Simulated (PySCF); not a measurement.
Predicted microwave data (wB97X-D/def2-SVPD in PySCF (dipole) on a GFN2-xTB geometry, gas phase) for one isomer of C4H7N2P:

```
Rotational constants : A = 3418, B = 2464, C = 1458 MHz
Dipole components    : |μa| = 3.02 D, |μb| = 1.21 D, |μc| = 0.00 D
Inertial defect      : -6.33 u·Å²
κ                    : 0.03
```

**Question.** Which structure is it? (One computed conformer of each.)
A. `Cc1pcnn1C`
B. `[CH3:1][CH2:2][c:3]1[nH:4][n:5][cH:6][p:7]1` with C1–C2–C3–N4 -83°

**Answer.** A. It is Cc1pcnn1C, an asymmetric top, point group Cs. The candidates at the same level (rigid rotor, commonest isotopes):

| SMILES | A (MHz) | B (MHz) | C (MHz) | μa (D) | μb (D) | μc (D) | Δ (u·Å²) | point group | rotor |
| --- | --- | --- | --- | --- | --- | --- | --- | --- | --- |
| Cc1pcnn1C | 3418 | 2464 | 1458 | 3.02 | 1.21 | 0.00 | -6.33 | Cs | asymmetric top |
| CCc1[nH]ncp1 | 4265 | 1774 | 1384 | 2.71 | 1.14 | 0.48 | -38.39 | C1 | asymmetric top |

`CCc1[nH]ncp1` has B 28 % too low. In the right answer the mirror of this Cs structure is the ab plane, so μc vanishes by symmetry. No structure here is proved a minimum.

Of two timed runs behind this (TDDFT wB97X-D/def2-SVPD; inputs of 14 atoms), the shorter needed 41 s of wall time and the longer 1.8 min, on one thread (processor not recorded).
